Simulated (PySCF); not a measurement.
The aim was a calculation of C4H9S, doublet, at a GFN2-xTB geometry with CASSCF(3,5)/STO-3G run with PySCF.

Input for PySCF:
```python
from pyscf import gto, scf, mcscf
import numpy

mol = gto.Mole()
mol.atom = '''
    C    -0.717451    0.982661   -1.115322
    C    -0.073075   -0.120364   -0.280190
    C     1.214917   -0.614115   -0.933349
    C    -1.047351   -1.274280   -0.059745
    S     0.352444    0.580522    1.351370
    H    -0.983219    0.594125   -2.097156
    H    -1.618946    1.351968   -0.631290
    H    -0.029936    1.815666   -1.244906
    H     1.686112   -1.379103   -0.320050
    H     0.993092   -1.038962   -1.911046
    H     1.917832    0.206165   -1.061483
    H    -1.320620   -1.714139   -1.017576
    H    -1.951474   -0.922958    0.432699
    H    -0.594184   -2.044529    0.560516
'''
mol.basis = 'sto-3g'
mol.charge = 0
mol.spin = 1
mol.verbose = 4
mol.build()

mf = scf.ROHF(mol)
mf.kernel()
mc = mcscf.CASSCF(mf, 5, 4)
mc.fix_spin_(ss=0.75)
mc.kernel()
occ = numpy.linalg.eigvalsh(mc.fcisolver.make_rdm1(mc.ci, mc.ncas, mc.nelecas))[::-1]
ss = mc.fcisolver.spin_square(mc.ci, mc.ncas, mc.nelecas)[0]
print('natural occupations', occ.round(4), ' <S^2>', round(ss, 4))
```

The log (banner, timings and long lists left out):

```
ecp = {}

******** <class 'pyscf.scf.rohf.ROHF'> ********
method = ROHF
initial guess = minao
damping factor = 0
level_shift factor = 0
DIIS = <class 'pyscf.scf.diis.CDIIS'>
diis_start_cycle = 1
diis_space = 8
diis_damp = 0
SCF conv_tol = 1e-09
SCF conv_tol_grad = None
SCF max_cycles = 50
direct_scf = True
direct_scf_tol = 1e-13
num. doubly occ = 24  num. singly occ = 1
Set gradient conv threshold to 3.16228e-05
init E= -548.385743057765
  HOMO = -0.216895490435449  LUMO = 0.282306191939228  gap/eV = 13.58397
cycle= 1 E= -547.949341821572  delta_E= 0.436  |g|= 0.346  |ddm|= 3.12
  HOMO = 0.0345342908074781  LUMO = 0.455698229580728  gap/eV = 11.46045
cycle= 2 E= -548.028156778674  delta_E= -0.0788  |g|= 0.144  |ddm|= 0.604
  HOMO = -0.0287200378520798  LUMO = 0.474166817714472  gap/eV = 13.68425
cycle= 3 E= -548.034856870718  delta_E= -0.0067  |g|= 0.025  |ddm|= 0.156
  HOMO = -0.0460824916865715  LUMO = 0.457371655743668  gap/eV = 13.69969
cycle= 4 E= -548.035174142101  delta_E= -0.000317  |g|= 0.00345  |ddm|= 0.0405
  HOMO = -0.0433010281083775  LUMO = 0.459056169886116  gap/eV = 13.66984
cycle= 5 E= -548.035181675766  delta_E= -7.53e-06  |g|= 0.00074  |ddm|= 0.00559
  HOMO = -0.0433747430173091  LUMO = 0.459010506544948  gap/eV = 13.67060
cycle= 6 E= -548.035181999497  delta_E= -3.24e-07  |g|= 0.000186  |ddm|= 0.00115
  HOMO = -0.0434731262931383  LUMO = 0.458955272424408  gap/eV = 13.67177
cycle= 7 E= -548.035182021978  delta_E= -2.25e-08  |g|= 2.98e-05  |ddm|= 0.000324
  HOMO = -0.0434846480649603  LUMO = 0.458946137985732  gap/eV = 13.67184
cycle= 8 E= -548.03518202261  delta_E= -6.31e-10  |g|= 3.48e-06  |ddm|= 6.09e-05
  HOMO = -0.0434860042393898  LUMO = 0.458946178799557  gap/eV = 13.67188
Extra cycle  E= -548.035182022621  delta_E= -1.09e-11  |g|= 7.4e-07  |ddm|= 7.01e-06
converged SCF energy = -548.035182022621
Traceback (most recent call last):
  File "input.py", line 31, in <module>
  File "site-packages/pyscf/mcscf/mc1step.py", line 870, in kernel
  File "site-packages/pyscf/mcscf/casci.py", line 875, in check_sanity
  File "site-packages/pyscf/mcscf/casci.py", line 825, in ncore
AssertionError
```

Problem. Why isn't this the intended calculation, and what should change?

Solution. The active electrons leave an odd number for the core. The run stops with an error: `AssertionError`. Mend: 3 active electrons.
```diff
 mf.kernel()
-mc = mcscf.CASSCF(mf, 5, 4)
+mc = mcscf.CASSCF(mf, 5, 3)
 mc.fix_spin_(ss=0.75)
```
The mended run converges to -548.05022 Eh.
